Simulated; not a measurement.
A structure relaxed at PBE0-D4/def2-TZVP, charge 0, multiplicity 1:

```xyz
12

C     1.690   -0.334    1.359
S     0.482   -1.681    1.144
Al   -0.925   -0.800   -0.266
O    -2.272   -1.702   -0.756
Si   -0.637    1.452   -1.170
H     2.687   -0.736    1.185
H     1.625    0.046    2.377
H     1.519    0.487    0.662
H    -2.476   -2.586   -0.453
H    -1.626    1.746   -2.242
H     0.729    1.632   -1.740
H    -0.796    2.477   -0.099
```

(1) Give its formula and SMILES.

(2) Summarise the bond lengths by kind.

Results:

(1) CH7AlOSSi, `C[S][Al]([OH])[SiH3]`.

(2) 1 × C–S 1.822 Å; 3 × C–H 1.089 to 1.090 Å; 1 × Al–S 2.178 Å; 1 × Al–O 1.694 Å; 1 × Al–Si 2.444 Å; 1 × H–O 0.956 Å; 3 × H–Si 1.488 to 1.491 Å.

All numbers were calculated with an electronic-structure code.

Wall time of a run on this molecule (12 atoms): PBE0-D4/def2-TZVP relaxation, 25 s. It ran on 4 threads of Arm Neoverse V2. The host was shared, so the time is rough. The program was a development build.
